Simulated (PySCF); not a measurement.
A GIAO shielding run with PySCF 2.14.0 with density-fitted response routines (density fitting, non-relativistic, gas phase) on `C=CC[Si@@H](F)Br`, C3H6BrFSi:

```
$ OMP_NUM_THREADS=1 python probes_run.py task.json out

{"job": {"kind": "nmr", "xc": "KT3", "basis": "pcSseg-1", "pop": false}, "charge": 0, "multiplicity": 1}
C      1.994447    -0.180102    -0.533513
C      0.990288     0.517967     0.001960
C     -0.108871    -0.057312     0.836780
Si    -1.684858    -0.235728    -0.147851
F     -2.850867    -0.833500     0.808767
Br    -2.346962     1.758606    -0.852192
H      2.748146     0.301967    -1.160676
H      2.104818    -1.255457    -0.358830
H      0.921542     1.592351    -0.206842
H     -0.331663     0.574559     1.713383
H      0.153680    -1.062558     1.209369
H     -1.554341    -1.136089    -1.318551
```

Hardware: 1 thread of an Arm Neoverse V1, shared host.

(1) How large is the calculation?

(2) How long does it take, and how much memory does it need?

(3) And these other runs on the same molecule and hardware: GIAO shielding at B3LYP/pcSseg-1; GIAO shielding at B97-D/pcSseg-1; GIAO shielding at BLYP/pcSseg-1; GIAO shielding at BP86/pcSseg-1; GIAO shielding at HF/pcSseg-1; GIAO shielding at KT2/pcSseg-1?

## Answers

(1) 82 electrons, 163 basis functions and 943 auxiliary functions.

(2) 26 s of wall time, with 14 SCF cycles; peak memory 0.77 GiB. Times on a shared host scatter by some tens of per cent.

(3) B3LYP/pcSseg-1: 163 functions, 28 s; B97-D/pcSseg-1: 163 functions, 26 s; BLYP/pcSseg-1: 163 functions, 26 s; BP86/pcSseg-1: 163 functions, 25 s; HF/pcSseg-1: 163 functions, 12 s; KT2/pcSseg-1: 163 functions, 27 s.
